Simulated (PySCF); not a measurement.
Finite-field polarisability of Si⁻ (silicon, charge -1)

[Ne] 3s2 3p3, high-spin 4S determinant. All numbers are calculated (PySCF 2.14, the non-relativistic Hamiltonian (point nucleus), in aug-cc-pwCVDZ). Frozen: [Ne]. Energy changes in a uniform field (μhartree):

```
axis  F (au)        HF       MP2      CCSD   CCSD(T)
   x  0.0015  -100.961   -98.705  -100.531  -101.454
   x   0.003  -404.430  -395.227  -402.599  -406.269
```

Problem. Derive α along x at CCSD(T) from the two fields.

Solution. With ΔE = −αF²/2 − γF⁴/24, α = −(16 ΔE(F) − ΔE(2F))/(6F²) = 90.15 bohr³.

Problem. And the mean polarisability at each level?

Solution. HF 89.70, MP2 87.71, CCSD 89.33, CCSD(T) 90.15 bohr³.

The polarisability of an anion needs two sets of diffuse s and p functions; this basis lacks them, so these values show the method and not the converged property.

A double-zeta set is small for polarisabilities.
